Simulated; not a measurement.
Values are calculated unless marked as measured or tabulated.
Coulomb parameter of the 5f shell of the nobelium ion No2+ in the model configuration [Rn] 5f12 6d2, as a second difference U = [E(n + 1) + E(n - 1) - 2 E(n)] / (1)^2 with all orbitals relaxed. "Bare": the charge of the atom changes with n. "Screened": the 6d shell takes up the change at fixed total charge, which measures U(5f,5f) + U(6d,6d) - 2 U(5f,6d). Level of theory: scalar-relativistic Kohn-Sham, LDA (Slater exchange, Perdew-Wang correlation), spin-unpolarised, spherical densities, finite nucleus; Fermi nuclear charge, rms radius 5.9 fm (estimated from 0.836 A^(1/3) + 0.57 fm) (a radial shooting solver on a logarithmic mesh with Libxc functionals).

| case | configuration | E - E(n) (eV) |
|---|---|---|
| start | [Rn] 5f12 6d2 | 0.000 |
| bare +1 | [Rn] 5f13 6d2 | -23.958 |
| bare -1 | [Rn] 5f11 6d2 | 39.234 |
| screened +1 | [Rn] 5f13 6d1 | -13.098 |
| screened -1 | [Rn] 5f11 6d3 | 16.718 |

U(bare) = 15.277 eV, U(screened by 6d) = 3.620 eV, against the Slater integral F0(5f,5f) = 25.116 eV with frozen orbitals.

Time and hardware: 5 timed runs behind this took 0.14 to 0.15 s of wall time each (median 0.14 s), on one thread (processor not recorded).
